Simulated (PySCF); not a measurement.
Ga(OH)3(OH2) (GaH₅O₄), SMILES O.[OH][Ga]([OH])[OH] (of its parts, which are bonded in the computed structure), neutral, multiplicity 1.

Geometry: PBE0-D3(BJ)/def2-SVP. The structure was generated by enumeration; whether it is a known compound was not checked. The values are those of a single conformer.

Two levels are set side by side: PBE/def2-TZVP (PySCF) and HF/def2-TZVP (PySCF). Same geometry, gas phase. Differences are taken from unrounded values.

```json
[
 {"quantity": "orbital gap (eV)", "HF": "15.44"},
 {"quantity": "highest occupied level (eV)", "HF": "-12.79"},
 {"quantity": "lowest empty level (eV)", "HF": "2.65"},
 {"quantity": "dipole moment (D)", "HF": "1.69"},
 {"quantity": "mean polarisability (bohr³)", "HF": "35.8"}
]
```

What does PBE give, and how far is it from HF? (The exact figures need the calculation; the answer reports its results.)


```
quantity                       PBE  PBE minus HF
---------------------------  -----  ------------
orbital gap (eV)              5.36        -10.08
highest occupied level (eV)  -6.61          6.18
lowest empty level (eV)      -1.25         -3.90
dipole moment (D)             1.62         -0.07
mean polarisability (bohr³)   45.4           9.5
```

PBE's occupied levels lie high since its potential decays too fast outside the molecule; exact exchange lowers them and widens the gap. PBE's more diffuse valence density responds more strongly to a field. Differences between two approximate levels are no errors against the true value.

Rough cost on one machine, each run with all the roots and properties that it gave: HF against PBE about 1/3.
